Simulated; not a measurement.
`C[SiH2][GeH2][F]` + `[AsH3]` → `C[SiH2][AsH2]` + `[F][GeH3]` at 700 K and 1 bar (cleavage of the Si–Ge bond).

Isolated molecules relaxed with PBE0-D4/def2-TZVP; ΔE leaves out vibrations. CBS: MP2 limit from def2 TZ/QZ plus the TZ coupled-cluster correction, frozen cores. For As, Ge outer-core shells are correlated without core-valence functions, which leaves a few kJ/mol of doubt a bond. Scalar relativity is left out up to krypton. One conformer a species, not always the lowest.

| species | CCSD(T)/CBS energy (Eh) | H − E (kJ/mol) | S (J/(mol·K)) |
| --- | --- | --- | --- |
| `C[SiH2][GeH2][F]` | -2507.28809 | 272.6 | 491.6 |
| `[AsH3]` | -2236.79077 | 87.1 | 262.7 |
| `C[SiH2][AsH2]` | -2566.35921 | 254.5 | 440.8 |
| `[F][GeH3]` | -2177.72589 | 105.3 | 308.2 |

H − E and S are ideal-gas, rigid-rotor, harmonic terms from PBE0-D4/def2-TZVP, for one conformer and one mirror image of each species. 1 Eh = 2625.50 kJ/mol, R = 8.31446 J/(mol·K).

By hand: ΔE, ΔH, ΔS and ΔG.

ΔE = (-2566.35921) + (-2177.72589) − (-2507.28809) − (-2236.79077) = -0.00624 Eh = -16.4 kJ/mol. Δ(H − E) = 254.5 + 105.3 − 272.6 − 87.1 = 0.1, so ΔH = -16.3 kJ/mol. ΔS = 440.8 + 308.2 − 491.6 − 262.7 = -5.3 J/(mol·K). ΔG = -16.3 − 700 × (-5.3)/1000 = -12.6 kJ/mol.

By hand: the equilibrium constant, and the temperature at which ΔG would vanish if ΔH and ΔS stayed fixed.

log₁₀ K = −ΔG/(RT ln 10) = 0.9. ΔG = 0 at ΔH/ΔS = 3075 K, far beyond where these terms or the molecules hold.

The number of gas molecules stays the same, so ΔS is small and ΔH decides. A doubt of 5 kJ/mol in ΔE shifts log₁₀ K by 0.4 here. Other conformers and mirror images would add mixing entropy, several J/(mol·K) or more a flexible species. Modes under 60 cm⁻¹, often nearly free rotors, make the harmonic entropy too high. These are equilibria of isolated gas molecules and say nothing of rates. Largest T1 diagnostic: 0.012 (customary marks: 0.02 for closed shells, 0.045 for open ones).

Wall times of runs on species here (4 to 11 atoms): PBE0-D4/def2-TZVP relaxation (4 runs), 1.4 to 41 s each; PBE0-D4/def2-TZVP vibrational analysis (4 runs), 4.7 s to 2.7 min each. They ran on 2 to 4 threads of Arm Neoverse V2 (where recorded). Some hosts were shared, so the times are rough. The program was a development build.
